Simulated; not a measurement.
Neutral flerovium, 114 electrons, occupied as [Rn] 5f14 6d10 7s2 7p2 (a chosen configuration; the ground configuration is not known).

Method: Dirac Kohn-Sham, LDA (Slater exchange, Perdew-Wang correlation), spin-unpolarised, spherical densities, finite nucleus; open shells are shared between the two j in proportion to 2j + 1; Fermi nuclear charge, rms radius 6.1 fm (estimated from 0.836 A^(1/3) + 0.57 fm); computed with a radial shooting solver on a logarithmic mesh with Libxc functionals.

Energy parts (eV):
part                       energy
total                 -1353003.18
kinetic                1971224.94
electron-nucleus      -3784304.91
Hartree                 479267.26
exchange-correlation    -19190.47

Orbitals (lengths in bohr, moments of r in powers of bohr):
[
 {"orbital": "1s1/2", "occ.": "2", "eigenvalue (eV)": "-200776.9", "<r>": "0.009494", "<r^2>": "0.0001324", "<1/r>": "194.6", "small-component weight": "2.15e-01"},
 {"orbital": "2s1/2", "occ.": "2", "eigenvalue (eV)": "-41156.04", "<r>": "0.03889", "<r^2>": "0.001871", "<1/r>": "52.52", "small-component weight": "5.34e-02"},
 {"orbital": "2p1/2", "occ.": "2", "eigenvalue (eV)": "-40216.09", "<r>": "0.02993", "<r^2>": "0.001188", "<1/r>": "53.58", "small-component weight": "5.43e-02"},
 {"orbital": "2p3/2", "occ.": "4", "eigenvalue (eV)": "-28216.39", "<r>": "0.04370", "<r^2>": "0.002335", "<1/r>": "29.37", "small-component weight": "4.03e-02"},
 {"orbital": "3s1/2", "occ.": "2", "eigenvalue (eV)": "-11072.79", "<r>": "0.1034", "<r^2>": "0.01243", "<1/r>": "18.28", "small-component weight": "1.88e-02"},
 {"orbital": "3p1/2", "occ.": "2", "eigenvalue (eV)": "-10588.07", "<r>": "0.09527", "<r^2>": "0.01078", "<1/r>": "18.44", "small-component weight": "1.90e-02"},
 {"orbital": "3p3/2", "occ.": "4", "eigenvalue (eV)": "-7678.395", "<r>": "0.1198", "<r^2>": "0.01675", "<1/r>": "12.00", "small-component weight": "1.48e-02"},
 {"orbital": "3d3/2", "occ.": "4", "eigenvalue (eV)": "-6892.647", "<r>": "0.1020", "<r^2>": "0.01223", "<1/r>": "11.90", "small-component weight": "1.47e-02"},
 {"orbital": "3d5/2", "occ.": "6", "eigenvalue (eV)": "-6406.917", "<r>": "0.1086", "<r^2>": "0.01373", "<1/r>": "10.98", "small-component weight": "1.38e-02"},
 {"orbital": "4s1/2", "occ.": "2", "eigenvalue (eV)": "-3190.086", "<r>": "0.2220", "<r^2>": "0.05592", "<1/r>": "7.749", "small-component weight": "7.37e-03"},
 {"orbital": "4p1/2", "occ.": "2", "eigenvalue (eV)": "-2947.416", "<r>": "0.2170", "<r^2>": "0.05394", "<1/r>": "7.708", "small-component weight": "7.32e-03"},
 {"orbital": "4p3/2", "occ.": "4", "eigenvalue (eV)": "-2113.471", "<r>": "0.2617", "<r^2>": "0.07790", "<1/r>": "5.518", "small-component weight": "5.70e-03"},
 {"orbital": "4d3/2", "occ.": "4", "eigenvalue (eV)": "-1730.057", "<r>": "0.2528", "<r^2>": "0.07365", "<1/r>": "5.353", "small-component weight": "5.47e-03"},
 {"orbital": "4d5/2", "occ.": "6", "eigenvalue (eV)": "-1598.090", "<r>": "0.2645", "<r^2>": "0.08038", "<1/r>": "5.024", "small-component weight": "5.15e-03"},
 {"orbital": "4f5/2", "occ.": "6", "eigenvalue (eV)": "-1095.207", "<r>": "0.2434", "<r^2>": "0.06834", "<1/r>": "4.815", "small-component weight": "4.79e-03"},
 {"orbital": "4f7/2", "occ.": "8", "eigenvalue (eV)": "-1056.140", "<r>": "0.2489", "<r^2>": "0.07127", "<1/r>": "4.693", "small-component weight": "4.66e-03"},
 {"orbital": "5s1/2", "occ.": "2", "eigenvalue (eV)": "-843.2447", "<r>": "0.4376", "<r^2>": "0.2146", "<1/r>": "3.587", "small-component weight": "2.83e-03"},
 {"orbital": "5p1/2", "occ.": "2", "eigenvalue (eV)": "-732.7435", "<r>": "0.4433", "<r^2>": "0.2212", "<1/r>": "3.495", "small-component weight": "2.73e-03"},
 {"orbital": "5p3/2", "occ.": "4", "eigenvalue (eV)": "-489.8414", "<r>": "0.5303", "<r^2>": "0.3158", "<1/r>": "2.644", "small-component weight": "2.07e-03"},
 {"orbital": "5d3/2", "occ.": "4", "eigenvalue (eV)": "-327.5171", "<r>": "0.5584", "<r^2>": "0.3533", "<1/r>": "2.444", "small-component weight": "1.82e-03"},
 {"orbital": "5d5/2", "occ.": "6", "eigenvalue (eV)": "-293.5978", "<r>": "0.5839", "<r^2>": "0.3860", "<1/r>": "2.307", "small-component weight": "1.69e-03"},
 {"orbital": "5f5/2", "occ.": "6", "eigenvalue (eV)": "-101.0129", "<r>": "0.6668", "<r^2>": "0.5155", "<1/r>": "1.949", "small-component weight": "1.26e-03"},
 {"orbital": "5f7/2", "occ.": "8", "eigenvalue (eV)": "-93.6259", "<r>": "0.6827", "<r^2>": "0.5404", "<1/r>": "1.898", "small-component weight": "1.21e-03"},
 {"orbital": "6s1/2", "occ.": "2", "eigenvalue (eV)": "-160.9233", "<r>": "0.8859", "<r^2>": "0.8740", "<1/r>": "1.606", "small-component weight": "8.65e-04"},
 {"orbital": "6p1/2", "occ.": "2", "eigenvalue (eV)": "-119.8820", "<r>": "0.9392", "<r^2>": "0.9863", "<1/r>": "1.499", "small-component weight": "7.70e-04"},
 {"orbital": "6p3/2", "occ.": "4", "eigenvalue (eV)": "-67.0610", "<r>": "1.166", "<r^2>": "1.523", "<1/r>": "1.134", "small-component weight": "5.12e-04"},
 {"orbital": "6d3/2", "occ.": "4", "eigenvalue (eV)": "-19.7024", "<r>": "1.487", "<r^2>": "2.537", "<1/r>": "0.8775", "small-component weight": "3.13e-04"},
 {"orbital": "6d5/2", "occ.": "6", "eigenvalue (eV)": "-15.3502", "<r>": "1.602", "<r^2>": "2.963", "<1/r>": "0.8098", "small-component weight": "2.69e-04"},
 {"orbital": "7s1/2", "occ.": "2", "eigenvalue (eV)": "-15.4466", "<r>": "2.180", "<r^2>": "5.356", "<1/r>": "0.5949", "small-component weight": "1.43e-04"},
 {"orbital": "7p1/2", "occ.": "0.666667", "eigenvalue (eV)": "-6.8714", "<r>": "2.700", "<r^2>": "8.384", "<1/r>": "0.4765", "small-component weight": "8.93e-05"},
 {"orbital": "7p3/2", "occ.": "1.33333", "eigenvalue (eV)": "-2.7384", "<r>": "3.936", "<r^2>": "18.06", "<1/r>": "0.3195", "small-component weight": "3.80e-05"}
]

The highest occupied level is 7p3/2 at -2.738 eV. Summed over all electrons, <r^2> = 93.94 bohr^2, which gives a Langevin (diamagnetic) susceptibility term of -74.4 x 10^-6 cm^3/mol. The electron density at the nucleus is 4.175e+07 e/bohr^3. The density falls to 0.001 e/bohr^3 at r = 4.79 bohr.

The run behind this needed 0.24 s of wall time on one thread (processor not recorded).
